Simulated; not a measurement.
One group Y is varied and pulled off as a radical: Y-Te(OH). Isolated molecules, 0 K electronic values unless said otherwise. Each species was relaxed from one start; no search for lower structures was made at this level. In the def2 sets, heavy atoms carry core potentials. Strings in code marks are SMILES.

All values below come from CAM-B3LYP-D3(BJ)/def2-TZVP // B3LYP-D3(BJ)/def2-SVP run with an electronic-structure code. All candidates: neutral, multiplicity 1.

```json
{
 "HOMO": "-7.84 eV",
 "LUMO": "-0.98 eV",
 "HOMO–LUMO gap": "6.86 eV"
}
```

Problem. Name which member has these values.
A. `CC(C)(C)[Te]O` (C–C–Te–O torsion 58°, C–Te–O–H torsion 94°)
B. `O[Te]C(F)(F)F` (H–O–Te–C torsion 85°)
C. `O[Te]CC(F)(F)F` (H–O–Te–C torsion -81°, O–Te–C–C torsion 80°)
D. `C=CCC[Te]O`

Solution. C, `O[Te]CC(F)(F)F` (H–O–Te–C torsion -81°, O–Te–C–C torsion 80°). The others give `CC(C)(C)[Te]O` (C–C–Te–O torsion 58°, C–Te–O–H torsion 94°): -7.23 eV, -0.55 eV, 6.68 eV; `O[Te]C(F)(F)F` (H–O–Te–C torsion 85°): -8.23 eV, -1.34 eV, 6.89 eV; `C=CCC[Te]O`: -7.35 eV, -0.65 eV, 6.70 eV
